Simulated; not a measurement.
`CCCBN` + H–F → `NBF` + `CCC`  (ligand exchange at a B–C bond)

Program: an electronic-structure code. Geometries: PBE0-D4/def2-TZVP. ΔE: electronic, gas phase. CBS: MP2 limit from def2 TZ/QZ plus the TZ coupled-cluster correction, frozen cores. This one scheme is used for every species. DFT in def2-TZVPP. B3LYP here is the variant with VWN-RPA as its local correlation; programs differ in this. Each species was taken in one conformer, which may not be the lowest.

(1) Is it downhill or uphill in electronic energy at CCSD(T)/CBS, and by how much? (Best estimate.)

(2) What do these levels give: PBE-D4, r2SCAN-D4, B3LYP-D4, ωB97X-V, PBE0, B3LYP, HF/def2-TZVPP, CCSD/def2-TZVPP, CCSD(T)/def2-TZVPP, MP2/def2-QZVPP, SCS-MP2/def2-QZVPP, HF/CBS(def2)? (Best estimate.)

Largest T1 diagnostic among the species: 0.012.

Answers

(1) The program gave: Downhill: ΔE = -139.7 kJ/mol.

(2) The calculation gave: PBE-D4 -140.7, r2SCAN-D4 -151.8, B3LYP-D4 -151.5, ωB97X-V -148.5, PBE0 -146.9, B3LYP -160.3, HF/def2-TZVPP -173.6, CCSD/def2-TZVPP -147.1, CCSD(T)/def2-TZVPP -143.7, MP2/def2-QZVPP -139.4, SCS-MP2/def2-QZVPP -145.7, HF/CBS(def2) -173.5 kJ/mol.

The D4 term adds +8.7 kJ/mol with B3LYP and +5.1 kJ/mol with PBE0; it sums over pairs of atoms, weighted by their polarisabilities, and B3LYP, whose exchange is more repulsive, gets the larger term. In def2-TZVPP, CCSD(T) changes the Hartree–Fock value by +29.8 kJ/mol (the triples alone add +3.3 kJ/mol) and MP2 changes it by +31.9 kJ/mol.

Wall-clock times of runs on species here (2 to 15 atoms): PBE0-D4/def2-TZVPP single point (4 runs), 0.15 to 2.5 s each on 2 to 4 threads; CCSD(T)/def2-QZVPP single point (2 runs), 0.75 s to 2.8 min each on 2 threads. The processor was Arm Neoverse V2 (where recorded). Some hosts were shared, so the times are rough. The program was a development build.
